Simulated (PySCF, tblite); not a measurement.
Isomers of C4H8FO2S (doublet state). Computed values, GFN2-xTB/tblite, gas phase, harmonic and unscaled. This tight-binding method is rough: wavenumbers can miss measured ones by several per cent, in bad cases by 10 to 20. Modes of hydrogen on sulfur can be 10 to 20 % off. One conformer each. Open shells enter through the occupations alone, without spin polarisation, and single modes of such species can be off by tens of per cent.

Electronic energies: B3LYP/pcH-1 single points on the GFN2-xTB geometries (PySCF, gas phase).

```tsv
SMILES	electronic energy, lowest = 0 (kJ/mol)
CS(=O)(=O)C[CH]CF	110.9
COC[C](S)OCF	0.0
[CH2]S(=O)(=O)CCCF	191.1
CS(=O)(=O)CC[CH]F	114.6
```

Question: How do GFN2-xTB zero-point energies change the relative energies?

Answer: 
```
            SMILES  ZPE (kJ/mol)  of it from modes above 1550 cm⁻¹  electronic (kJ/mol)  with ZPE, lowest = 0 (kJ/mol)  lowest mode (cm⁻¹)  rings
      COC[C](S)OCF         302.6                             136.2                  0.0                            0.0                  22      0
 CS(=O)(=O)C[CH]CF         303.7                             144.8                110.9                          112.0                  42      0
 CS(=O)(=O)CC[CH]F         305.1                             145.8                114.6                          117.2                  38      0
[CH2]S(=O)(=O)CCCF         302.7                             138.0                191.1                          191.3                  53      0
```

The zero-point energies span 2.5 kJ/mol, from `COC[C](S)OCF` to `CS(=O)(=O)CC[CH]F`. The order is unchanged.

Question: And how do the electronic energies of GFN2-xTB itself compare?

Answer: `COC[C](S)OCF` 0.0; `CS(=O)(=O)C[CH]CF` 39.5; `CS(=O)(=O)CC[CH]F` 68.0; `[CH2]S(=O)(=O)CCCF` 94.8 kJ/mol, lowest = 0. Against the energies above, taken from the same isomer `COC[C](S)OCF`, the largest difference is 96.3 kJ/mol.

Question: What do entropy and thermal enthalpy add at 298.15 K and 1 bar (rigid rotor, harmonic oscillator, one conformer each)?

Answer: 
```tsv
SMILES	point group	symmetry number	S (J/(mol K))	H − H(0) (kJ/mol)	ZPE + H − H(0) − TS (kJ/mol)
CS(=O)(=O)C[CH]CF	C1	1	420.3	29.23	207.6
CS(=O)(=O)CC[CH]F	C1	1	432.8	29.73	205.8
[CH2]S(=O)(=O)CCCF	C1	1	396.4	26.47	211.0
```

S holds R ln(2S + 1) for the spin.

Not tabulated: `COC[C](S)OCF` (lowest mode only 22 cm⁻¹).

Wall time of the runs with 16 atoms in the input: PySCF (4 runs), 79 s to 2.7 min each. They ran on one thread of various Arm Neoverse processors. The times give a sense of scale. The hosts were shared with other jobs.
